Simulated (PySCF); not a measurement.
## Removal energies of Lr⁶⁷⁺ from EOM-IP-GCCSD

Reference: closed-shell Lr⁶⁷⁺, [Kr]; one electron is removed. Calculated with PySCF 2.14, two-component X2C-1e with screened spin-orbit coupling, an uncontracted even-tempered set (17 s from 5.7 bohr⁻², ratio 2.6; 16 p from 7.4 bohr⁻², ratio 2.6; 11 d from 7.4 bohr⁻², ratio 2.6; 5 f from 7.5 bohr⁻², ratio 2.8); frozen [Ar] 3d10; the 110 highest virtual spinors dropped; of the others 74 kept and the rest restored at second order. No Breit or QED terms. Binding energies in eV.

| level | Koopmans |
| --- | --- |
| 4p1/2 | 5562.5 |
| 4p3/2 | 4987.8 |

(1) How does correlation move these levels?

For comparison, the ionisation energy of Lr⁶⁷⁺ is 4990 ± 40 eV (theoretical estimate listed by NIST; NIST Atomic Spectra Database, ionization energies).

Answers

(1) 4p1/2: second order 5562.0, EOM-CCSD 5561.8; 4p3/2: second order 4989.1, EOM-CCSD 4989.3.

Run time: the PySCF run behind this took 1.8 s (wall time) on one thread of Intel Xeon Platinum 8488C. The host was shared, so the time is rough. Work shared with other runs, such as the integrals, isn't counted.
